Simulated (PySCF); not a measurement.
**Finite-field polarisability of Ge- (germanium, charge -1)**

[Ar] 3d10 4s2 4p3, high-spin 4S determinant. Calculation: PySCF 2.14, in dyall-av2z; no relativity, point nucleus. Frozen: [Ar] 3d10. Energy changes in a uniform field (μhartree):

| axis | F (au) | HF | MP2 | CCSD | CCSD(T) |
| --- | --- | --- | --- | --- | --- |
| x | 0.0014 | -98.449 | -97.219 | -99.129 | -99.867 |
| x | 0.0028 | -394.322 | -389.256 | -396.930 | -399.866 |

**Question.** Derive α along x at CCSD(T) from the two fields.

**Answer.** With ΔE = −αF²/2 − γF⁴/24, α = −(16 ΔE(F) − ΔE(2F))/(6F²) = 101.9 bohr³.

**Question.** And the mean polarisability at each level?

**Answer.** HF 100.4, MP2 99.17, CCSD 101.1, CCSD(T) 101.9 bohr³.

The polarisability of an anion needs two sets of diffuse s and p functions; this basis lacks them, so these values show the method and not the converged property.

A double-zeta set is small for polarisabilities.
